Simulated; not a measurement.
The structure below was handed to an optimiser as a first guess. [tetrasilane]+ (intended: bonds 10 H–Si, 3 Si–Si), all coordinates scaled by 1.25.

```xyz
14

Si     2.6235    -1.0912     1.1161
Si     1.3686     1.3900     0.3220
Si    -0.8966     0.9971    -1.4530
Si    -2.9682    -0.6515    -0.2904
H      4.1006    -0.9205     2.1831
H      1.4433    -2.1522     2.0317
H      3.1566    -2.0539    -0.3491
H      2.6169     2.5404    -0.3882
H      0.7901     2.2938     1.8194
H     -0.2929     0.2200    -3.0102
H     -1.6019     2.5911    -2.0428
H     -3.5525     0.0529     1.2971
H     -4.4586    -0.8898    -1.3255
H     -2.3290    -2.3261     0.0898
```
Charge +1, spin multiplicity 2.

Does this structure survive relaxation with PBE/def2-TZVP, unrestricted, and what comes out?

After 45 energy evaluations the energy has fallen by 827.6 kJ/mol and the intended bonds are there. Against the start: Newly counted as bonds: Si1–Si2 (2.89 → 2.43 Å), Si1–H5 (1.83 → 1.50 Å), Si1–H6 (1.83 → 1.49 Å), Si1–H7 (1.83 → 1.49 Å), Si2–Si3 (2.90 → 2.38 Å), Si2–H8 (1.84 → 1.49 Å), Si2–H9 (1.84 → 1.49 Å), Si3–Si4 (2.89 → 2.43 Å), and likewise the five Si–H bonds on Si3 and Si4. The end point (C2): very flat minimum (lowest mode 15 cm⁻¹; its symmetry is not resolved).

Final geometry:
Bond lengths (Å): Si1–Si2 2.426, Si1–H5 1.498, Si1–H6 1.487, Si1–H7 1.487, Si2–Si3 2.385, Si2–H8 1.490, Si2–H9 1.490, Si3–Si4 2.426, Si3–H10 1.490, Si3–H11 1.490, Si4–H12 1.487, Si4–H13 1.498, Si4–H14 1.487; angles (°): Si2–Si1–H5 98.4, Si2–Si1–H6 107.1, Si2–Si1–H7 108.1, H5–Si1–H6 113.9, H5–Si1–H7 113.6, H6–Si1–H7 114.2, Si1–Si2–Si3 92.6, Si1–Si2–H8 113.5, Si1–Si2–H9 112.9, Si3–Si2–H8 111.0, Si3–Si2–H9 111.8, H8–Si2–H9 113.3, Si2–Si3–Si4 92.6, Si2–Si3–H10 111.8, Si2–Si3–H11 111.0, Si4–Si3–H10 112.9, Si4–Si3–H11 113.5, H10–Si3–H11 113.3, Si3–Si4–H12 108.1, Si3–Si4–H13 98.4, Si3–Si4–H14 107.1, H12–Si4–H13 113.6, H12–Si4–H14 114.2, H13–Si4–H14 113.9.

At the end point <S²> = 0.75. Bonds are judged by distance (1.2 times the sum of covalent radii, 1.32 for bridging hydrogen, 1.5 where pieces are held stiffly; atoms across a flat four-ring of two O, N, S or halogen bridges, and doubly bridged s-block atoms, are not joined).
